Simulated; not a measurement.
A made-up structure of CH$_{5}$B$_{2}$F, closed shell:

B1  (-0.992, 1.258, 0.027)
B2  (0.414, 0.416, -0.016)
C3  (0.551, -1.132, -0.013)
F4  (-0.649, -1.835, 0.029)
H5  (-0.092, 0.302, 1.010)
H6  (-1.492, 1.603, 1.061)
H7  (1.464, 1.005, -0.054)
H8  (1.161, -1.450, 0.846)
H9  (1.104, -1.459, -0.906)
(Å)

It is relaxed with PBE-D4/def2-SVP and then PBE0-D4/def2-TZVP. Atoms count as bonded within 1.22 times the sum of their covalent radii (H–H: 0.88 Å). The end point is not checked to be a true minimum.

Question: Does its bonding change? (A judgement: the text doesn't fix the answer.)

Answer: Computed: Yes. Formed: B1–H5; broken: B2–H5.

Where it ends: The first stage lowers the energy by 1.92 eV in 22 steps. It ends as CH₅B₂F ([BH2][BH][CH2][F]):
```
9
angstrom
B -0.6833 1.0766 0.8221
B 0.5636 0.2738 0.1238
C 0.6115 -1.2481 -0.1847
F -0.5248 -1.9647 0.1788
H -0.7531 1.2292 2.0094
H -1.5584 1.5759 0.1719
H 1.5571 0.8734 -0.1988
H 1.4751 -1.7039 0.3216
H 0.7806 -1.4049 -1.2602
```

Labels in which every atom is bracketed show which atoms are joined, not bond orders.

For scale, one of the runs: PBE0-D4/def2-TZVP relaxation, 154 basis functions, launched by `dft run in.yaml --threads 2 --pin off --events-out ev --progress --plain --max-ram 4352MiB`. Hardware: 2 CPU threads of an Arm Neoverse V2, shared host. Wall time about 18 s.
